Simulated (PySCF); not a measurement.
Al(H)3(HNMe2) (C2H10AlN), SMILES CNC.[AlH3] (of its parts, which are bonded in the computed structure), neutral, multiplicity 1. Atoms are numbered in the order given.

```xyz
14

Al    -1.5339     0.0599     0.0000
H     -1.9622    -0.6607     1.3734
H     -1.9622    -0.6607    -1.3734
H     -1.4544     1.6672     0.0000
C      1.1366     0.1148    -1.2201
N      0.4870    -0.3728     0.0000
C      1.1366     0.1148     1.2201
H      2.2080    -0.1449    -1.2437
H      1.0328     1.2084    -1.2645
H      0.6336    -0.3127    -2.0976
H      0.5230    -1.3943     0.0000
H      2.2080    -0.1449     1.2437
H      1.0328     1.2084     1.2645
H      0.6336    -0.3127     2.0976
```
Charge 0, spin multiplicity 1.

The structure is a stationary point at PBE0-D3(BJ)/def2-SVP. The structure was generated by enumeration; whether it is a known compound was not checked.

Two levels are set side by side: PBE/pcSseg-1 (PySCF) and B3LYP/pcSseg-1 (PySCF). GIAO shifts against NH3 (¹⁵N), TMS (¹H), TMS (¹³C) at the same level; non-relativistic, no solvent, atoms listed together averaged. Differences are taken from unrounded values.

```json
[
 {"quantity": "δ(¹³C) of C5, C7 (ppm)", "PBE": "42.6"},
 {"quantity": "δ(¹⁵N) of N6 (ppm)", "PBE": "53.4"},
 {"quantity": "δ(¹H) of H11 (ppm)", "PBE": "1.71"}
]
```

### Question
These are the PBE values. What does B3LYP give? (Estimate from the structure and the level; the computed values follow.)

### Answer

```tsv
quantity	B3LYP	PBE minus B3LYP
δ(¹³C) of C5, C7 (ppm)	41.9	0.7
δ(¹⁵N) of N6 (ppm)	50.1	3.3
δ(¹H) of H11 (ppm)	1.57	0.14
```

Rough cost on one machine, each run with all the roots and properties that it gave: B3LYP against PBE within a factor of 2.
